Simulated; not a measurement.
An input meant for MnF₂ (charge 0, sextet; atoms displaced at random, 0.15 Å in each coordinate).

```yaml
crystal:
  periodic: [false, false, false]
  atoms:
    - {symbol: Mn, position_ang: [-0.129371, 0.024061, 0.043835]}
    - {symbol: F, position_ang: [-0.147125, 0.130777, 1.794949]}
    - {symbol: F, position_ang: [0.078353, 0.023300, -1.687921]}
basis:
  gaussian: {orbitals: 6-31G}
magnetization: {spin_polarized: true, initial_magnetization: 5}
hamiltonian: {xc: {name: TPSS}, dispersion: d3bj}
scf: {omitted_lower_state_checks: [starts]}
```

```sh
$ dft run in.yaml --threads 4 --pin off --events-out ev --progress --plain --max-ram 3916MiB
```

It prints (some lines left out):

```
Error: YAML parse error: error: line 10 column 19: hamiltonian.xc: no functional is named "TPSS"; the names, which are not case-sensitive, are SVWN5, SPW92, PBE, PBE0, PBEsol, revPBE, revPBE0, RPBE, rPW86-PBE, HSE06, wPBEh, LC-wPBE, HISS, HF, BLYP, B3LYP, B3LYP5, BHLYP, CAM-B3LYP, r2SCAN, r2SCANh, r2SCAN0, r2SCAN50, B97, wB97, wB97X, wB97X-V, B97M-V, wB97M-V, B2PLYP, B2GP-PLYP, PBE0-DH, PBE-QIDH
 8 |   gaussian: {orbitals: 6-31G}
 9 | magnetization: {spin_polarized: true, initial_magnetization: 5}
10 | hamiltonian: {xc: {name: TPSS}, dispersion: d3bj}
11 | scf: {omitted_lower_state_checks: [starts]}
```

(1) What is wrong with this run?

Results:

(1) The method's name isn't one that the program takes here. The input was rejected before any iteration.

Run time: the run behind this (3 atoms in its input) lasted 0.05 s of wall time on 4 threads of Arm Neoverse V2. The host was shared, and the program was a development build.
